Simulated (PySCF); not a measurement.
A series of related molecules.

All values: CAM-B3LYP/def2-SVPD (PySCF) at GFN2-xTB geometries, gas phase, one conformer each. Core orbitals are frozen in the response; Δα² is half the sum of the squared differences of the principal polarisabilities.

Question: Rank by HOMO–LUMO gap, highest first.
A. `C#C[Si@@H]1C=CC1=O`
B. `O=C(O)C1=C[SiH2]C1=O`
C. `C1(=O)CC[SiH2]1`
D. `CS[Si@H]1C=CC1=O`

Answer: C (7.78 eV), A (7.46 eV), D (7.29 eV), B (6.98 eV).

Question: Rank by polarisability anisotropy Δα, highest first.
A. `O=C1C=C[Si@H]1C(F)(F)F`
B. `[CH3:1][S:2][Si@H:3]1[CH:4]=[CH:5][C:6]1=[O:7]` with C1–S2–Si3–C4 -57°
C. `CC#C[Si@@H]1C=CC1=O`
D. `[O:1]=[C:2]([OH:3])[C:4]1=[CH:5][SiH2:6][C:7]1=[O:8]` with O1–C2–O3–H 0°, O1–C2–C4–C5 0°
E. `C#C[Si@@H]1C=CC1=O`
F. `[CH3:1][CH2:2][CH2:3][Si@@H:4]1[CH:5]=[CH:6][C:7]1=[O:8]` with C1–C2–C3–Si4 -64°, C2–C3–Si4–C5 166°

Answer: C (7.06 Å³), D (6.64 Å³), E (5.14 Å³), F (4.79 Å³), A (4.13 Å³), B (3.33 Å³).

Question: Rank by mean static polarisability, lowest first.
A. `O=C1CC[SiH2]1`
B. `CCC[Si@@H]1C=CC1=O`
C. `C1=CC(=O)[Si@@H]1C(F)(F)F`
D. `O=C1CC=C[SiH2]1`
E. `CS[Si@H]1C=CC1=O`
F. `C#C[Si@@H]1C=CC1=O`

Answer: A (9.41 Å³), D (10.67 Å³), C (11.20 Å³), F (12.25 Å³), E (13.89 Å³), B (14.33 Å³).

All values together:

```tsv
SMILES	change	formula	μ (D)	HOMO (eV)	LUMO (eV)	α (Å³)	Δα (Å³)	electrons	α per electron (Å³)
O=C1C=C[SiH2]1	parent	C3H4OSi	3.51	-8.21	-0.69	9.22	4.17	44	0.210
CS[Si@H]1C=CC1=O	H on Si replaced by SCH3	C4H6OSSi	3.06	-8.09	-0.80	13.89	3.33	68	0.204
CCC[Si@@H]1C=CC1=O	H on Si replaced by nPr	C6H10OSi	3.63	-7.96	-0.52	14.33	4.79	68	0.211
CN[Si@@H]1C=CC1=O	H on Si replaced by NHCH3	C4H7NOSi	4.13	-7.95	-0.46	12.05	5.02	60	0.201
O=C1CC=C[SiH2]1	CH2 inserted into a C-C bond	C4H6OSi	3.04	-8.09	-0.25	10.67	4.28	52	0.205
O=C1CC[SiH2]1	H2 added to a C-C multiple bond	C3H6OSi	3.09	-8.09	-0.31	9.41	2.89	46	0.205
CC#C[Si@@H]1C=CC1=O	H on Si replaced by propynyl	C6H6OSi	4.08	-7.97	-0.56	14.51	7.06	64	0.227
O=C(O)C1=C[SiH2]C1=O	H on C replaced by COOH	C4H4O3Si	2.28	-8.38	-1.40	12.07	6.64	66	0.183
O=C1C=C[Si@H]1C(F)(F)F	H on Si replaced by CF3	C4H3F3OSi	3.81	-8.76	-1.18	11.20	4.13	76	0.147
C#C[Si@@H]1C=CC1=O	H on Si replaced by ethynyl	C5H4OSi	3.50	-8.20	-0.74	12.25	5.14	56	0.219
```

Conformers: `[CH3:1][S:2][Si@H:3]1[CH:4]=[CH:5][C:6]1=[O:7]` with C1–S2–Si3–C4 -57°; `[CH3:1][CH2:2][CH2:3][Si@@H:4]1[CH:5]=[CH:6][C:7]1=[O:8]` with C1–C2–C3–Si4 -64°, C2–C3–Si4–C5 166°; `[CH3:1][NH:2][Si@@H:3]1[CH:4]=[CH:5][C:6]1=[O:7]` with C1–N2–Si3–C4 -97°; `[O:1]=[C:2]([OH:3])[C:4]1=[CH:5][SiH2:6][C:7]1=[O:8]` with O1–C2–O3–H 0°, O1–C2–C4–C5 0°.

Give the shifts from the parent, `O=C1C=C[SiH2]1`.

| SMILES | change in μ (D) | change in HOMO (eV) | change in LUMO (eV) | change in mean α (Å³) |
| --- | --- | --- | --- | --- |
| CS[Si@H]1C=CC1=O | -0.45 | +0.12 | -0.11 | +4.67 |
| CCC[Si@@H]1C=CC1=O | +0.12 | +0.25 | +0.17 | +5.11 |
| CN[Si@@H]1C=CC1=O | +0.62 | +0.26 | +0.23 | +2.83 |
| O=C1CC=C[SiH2]1 | -0.47 | +0.12 | +0.44 | +1.45 |
| O=C1CC[SiH2]1 | -0.42 | +0.12 | +0.38 | +0.19 |
| CC#C[Si@@H]1C=CC1=O | +0.57 | +0.24 | +0.13 | +5.29 |
| O=C(O)C1=C[SiH2]C1=O | -1.23 | -0.17 | -0.71 | +2.85 |
| O=C1C=C[Si@H]1C(F)(F)F | +0.30 | -0.55 | -0.49 | +1.98 |
| C#C[Si@@H]1C=CC1=O | -0.01 | +0.01 | -0.05 | +3.03 |

How closely does the mean polarisability follow the number of electrons in this set?

The correlation coefficient is 0.69; α per electron runs from 0.147 to 0.227 Å³.

Timing: 10 timed runs behind this (TDDFT CAM-B3LYP/def2-SVPD; inputs of 9 to 18 atoms) took 30 s to 2.3 min of wall time each (median 72 s), on one thread of Arm Neoverse N1. The hosts were shared with other jobs, which can slow a run.
